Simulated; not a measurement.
Reaction (ligand exchange at the Si–C bond): `CO[SiH2]C` + CH₃OH → `CO[SiH2]OC` + CH₄

Calculated with an electronic-structure code (gas phase, PBE0-D4/def2-TZVP geometries, no zero-point term in ΔE). CBS: MP2 limit from def2 TZ/QZ plus the TZ coupled-cluster correction, frozen cores. This one scheme is used for every species. Functionals use def2-TZVPP. B3LYP here is the variant with VWN-RPA as its local correlation; programs differ in this. HSE06 is defined as in plane-wave codes. One conformer a species, not always the lowest.

```json
{"level": "PBE0-D4", "ΔE (kJ/mol)": "-108.6", "difference from CCSD(T)/CBS": "7.6"}
{"level": "B3LYP-D4", "ΔE (kJ/mol)": "-119.8", "difference from CCSD(T)/CBS": "-3.6"}
{"level": "HSE06-D4", "ΔE (kJ/mol)": "-108.4", "difference from CCSD(T)/CBS": "7.8"}
{"level": "BHLYP-D4", "ΔE (kJ/mol)": "-123.8", "difference from CCSD(T)/CBS": "-7.6"}
{"level": "CAM-B3LYP-D4", "ΔE (kJ/mol)": "-122.1", "difference from CCSD(T)/CBS": "-5.9"}
{"level": "ωB97X-V", "ΔE (kJ/mol)": "-115.6", "difference from CCSD(T)/CBS": "0.6"}
{"level": "CAM-B3LYP", "ΔE (kJ/mol)": "-120.7", "difference from CCSD(T)/CBS": "-4.5"}
{"level": "CCSD/def2-SVP", "ΔE (kJ/mol)": "-115.4", "difference from CCSD(T)/CBS": "0.8"}
{"level": "SCS-MP2/def2-TZVPP", "ΔE (kJ/mol)": "-121.2", "difference from CCSD(T)/CBS": "-5.0"}
{"level": "CCSD/CBS(def2)", "ΔE (kJ/mol)": "-116.7", "difference from CCSD(T)/CBS": "-0.5"}
{"level": "CCSD(T)/CBS", "ΔE (kJ/mol)": "-116.2", "difference from CCSD(T)/CBS": "0"}
```

What do rigid-rotor, harmonic-oscillator terms from PBE0-D4/def2-TZVP frequencies (298.15 K, 1 bar) make of the CCSD(T)/CBS value? (Estimate.)

The program gave: ΔZPE = -0.6 kJ/mol, ΔH = -115.1 kJ/mol, ΔS = -24 J/(mol·K), ΔG = -108.1 kJ/mol.

Largest T1 diagnostic among the species: 0.011.

Leaving LDA and LC-ωPBE aside and taking each functional with its dispersion term where it has one, the values, not all of them listed here, spread over 17.4 kJ/mol, from BHLYP-D4 to revPBE-D4. LDA lies −3.5 kJ/mol from PBE without D4. From BLYP to BHLYP (50 % exact exchange), in def2-TZVPP and without D4, ΔE moves by −5.8 kJ/mol.

CCSD(T)/CBS has its own doubt, a few kJ/mol and more with outer-core shells, so smaller differences from it don't rank the levels.

Wall-clock times of runs on species here (5 to 13 atoms): revPBE-D4/def2-TZVPP single point (4 runs), 0.25 to 2.3 s each on 2 to 4 threads; PBE-D4/def2-TZVPP single point (4 runs), 0.3 to 2.9 s each on 2 to 4 threads; BHLYP-D4/def2-TZVPP single point (4 runs), 0.25 to 3.5 s each on 2 to 4 threads; LC-wPBE/def2-TZVPP single point, 3.1 s on 4 threads; PBE0-D4/def2-TZVP relaxation (4 runs), 0.85 to 53 s each on 2 to 4 threads; PBE0-D4/def2-TZVP vibrational analysis (4 runs), 1.7 s to 3.4 min each on 2 to 4 threads. They ran on Arm Neoverse V2 or Intel Xeon Platinum 8259CL (where recorded). Some hosts were shared, and the program was a development build.
